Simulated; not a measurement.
`N[SiH2]C(N)[SiH3]` + `O=C(S)[SeH]` → `N[SiH2]C(=O)[SeH]` + `NC([SiH3])S`  (redistribution)

Isolated molecules relaxed with PBE0-D4/def2-TZVP; ΔE leaves out vibrations. CCSD(T)/CBS adds triple-zeta CCSD(T) − MP2 to the extrapolated MP2 energy (def2 sets, frozen cores). DFT in def2-TZVPP. For Se outer-core shells are correlated without core-valence functions, which leaves a few kJ/mol of doubt a bond. Scalar relativity is left out up to krypton. Each species was taken in one conformer, which may not be the lowest.

`N[SiH2]C(N)[SiH3]`:

Z-matrix (Å, degrees):
```
Si
C 1 1.886
N 1 1.716 2 115.4
H 1 1.488 2 109.6 3 121.1
H 1 1.491 2 105.4 3 -120.1
Si 2 1.885 1 114.9 3 -169.9
N 2 1.477 1 106.7 3 63.5
H 2 1.098 1 105.0 3 -51.2
H 3 1.008 1 118.9 2 -53.6
H 3 1.007 1 119.4 2 87.4
H 6 1.491 2 109.1 1 -175.7
H 6 1.490 2 109.5 1 -58.2
H 6 1.490 2 112.9 1 63.2
H 7 1.014 2 111.4 1 -176.2
H 7 1.014 2 110.3 1 65.6
```

`O=C(S)[SeH]`:

```xyz
6

O     0.795    0.276    1.856
C     0.356    0.100    0.764
S     1.308   -0.768   -0.456
Se   -1.413    0.779    0.343
H     0.424   -0.699   -1.460
H    -1.470    0.312   -1.047
```

`N[SiH2]C(=O)[SeH]`:

```xyz
10

N    -1.199    1.457   -0.493
Si    0.023    0.271   -0.539
C     0.191   -0.777    1.074
O    -0.482   -0.644    2.052
Se    1.604   -2.156    1.039
H    -1.078    2.284    0.068
H    -2.168    1.185   -0.529
H     1.346    0.914   -0.728
H    -0.262   -0.710   -1.614
H     2.025   -1.824   -0.331
```

`NC([SiH3])S`:

Z-matrix (Å, degrees):
```
C
Si 1 1.891
S 1 1.812 2 108.7
N 1 1.449 2 110.9 3 122.4
H 1 1.102 2 108.9 3 -110.2
H 2 1.492 1 109.9 3 -173.6
H 2 1.484 1 109.5 3 66.7
H 2 1.485 1 109.0 3 -54.3
H 3 1.345 1 96.6 2 59.7
H 4 1.013 1 111.0 2 62.9
H 4 1.014 1 111.0 2 -176.3
```

```json
{"level": "PBE-D4", "ΔE (kJ/mol)": "20.9"}
{"level": "ωB97X-V", "ΔE (kJ/mol)": "17.7"}
{"level": "SCS-MP2/def2-QZVPP", "ΔE (kJ/mol)": "15.4"}
{"level": "HF/CBS(def2)", "ΔE (kJ/mol)": "9.6"}
```

Task: What does CCSD(T)/CBS give? (Best estimate.)

Result: Computed: +14.2 kJ/mol. The listed levels differ from it by 6.7, 3.5, 1.2, -4.6 kJ/mol.

Largest T1 diagnostic among the species: 0.015.

In def2-TZVPP, CCSD(T) changes the Hartree–Fock value by +6.5 kJ/mol (the triples alone add +1.2 kJ/mol) and MP2 changes it by +9.9 kJ/mol.

CCSD(T)/CBS has its own doubt, a few kJ/mol and more with outer-core shells, so smaller differences from it don't rank the levels.

Wall-clock times of runs on species here (6 to 15 atoms): PBE-D4/def2-TZVPP single point (4 runs), 2.3 to 6.5 s each on 2 to 4 threads, plus one NVIDIA H100 GPU for one of the runs; wB97X-V/def2-TZVPP single point (4 runs), 6 to 12 s each on 2 to 4 threads, plus one NVIDIA H100 GPU for one of the runs; PBE0-D4/def2-TZVP relaxation (4 runs), 29 to 65 s each on 2 to 4 threads, plus one NVIDIA H100 GPU for one of the runs; PBE0-D4/def2-TZVP vibrational analysis, 1.9 min on 2 threads. They ran on various AMD EPYC, Arm Neoverse and Intel Xeon processors. The hosts and some GPUs were shared, and the program was a development build.
